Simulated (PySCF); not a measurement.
## Telling isomers of C7H11OP apart by NMR

Computed data (PySCF 2.14.0 with density-fitted response routines): structure optimised with GFN2-xTB, shielding tensors at PBE0/pcSseg-1 (GIAO). Isolated molecule, one conformer, no relativistic terms, averaged over atoms made equivalent by symmetry, fast rotation or ring inversion.

Shifts are taken against calculated references (same method and geometry level): ¹H and ¹³C against TMS. Splittings of carbon signals by F and P are missing where no couplings were computed. Where no couplings were computed, multiplicities follow the n + 1 count of equivalent neighbours, and m marks all less simple cases (inequivalent or close neighbours, rings, F or P nearby). Shifts are as computed. Against solution values, carbons near 30 ppm lie about +3 ppm off and those near 130 ppm about +5 ppm. Of 1211 compounds with measured shifts, 218 miss one by over three times the rms of a fit or turn the order of signals round; such compounds aren't used in these exercises.

(1) Tabulate the signals of `Cc1pcoc1C(C)C`, `Cc1occ(C(C)C)p1` and their relative energies.

(2) What is the quickest way to tell Cc1pcoc1C(C)C from Cc1occ(C(C)C)p1?

Answers

(1) 
| SMILES | carbon types | δC | δH | E rel. (kcal/mol) |
| --- | --- | --- | --- | --- |
| Cc1pcoc1C(C)C | 2×C 2×CH 3×CH3 | 185.0, 170.0, 136.1, 32.4, 23.3, 14.2 | 8.68 (m, 1H), 3.13 (sept, 1H), 2.46 (m, 3H), 1.33 (d, 6H) | 0.0 |
| Cc1occ(C(C)C)p1 | 2×C 2×CH 3×CH3 | 203.6, 162.3, 146.9, 32.0, 28.9, 21.4 | 7.84 (m, 1H), 2.92 (m, 1H), 2.91 (m, 3H), 1.32 (d, 6H) | 1.0 |

Energies are electronic energies at PBE0/pcSseg-1 on these geometries, without zero-point or thermal terms, each for the one conformer computed, which needn't be the lowest.

(2) Both give the same number of carbon signals, with the same numbers of each carbon type, so the positions decide. The first has an aromatic CH next to the ring oxygen at 185.0 ppm, the second an aromatic CH next to the ring oxygen at 146.9 ppm. Their most deshielded carbons lie at 185.0 and 203.6 ppm. In the proton spectra the most deshielded non-exchanging signals are 8.68 (m, 1H) and 7.84 (m, 1H).

Of two timed runs behind this (PBE0/pcSseg-1 NMR shielding; inputs of 20 atoms), the shorter needed 42 s of wall time and the longer 49 s, on one thread of Arm Neoverse V1 or Arm Neoverse V2. The hosts were shared with other jobs.
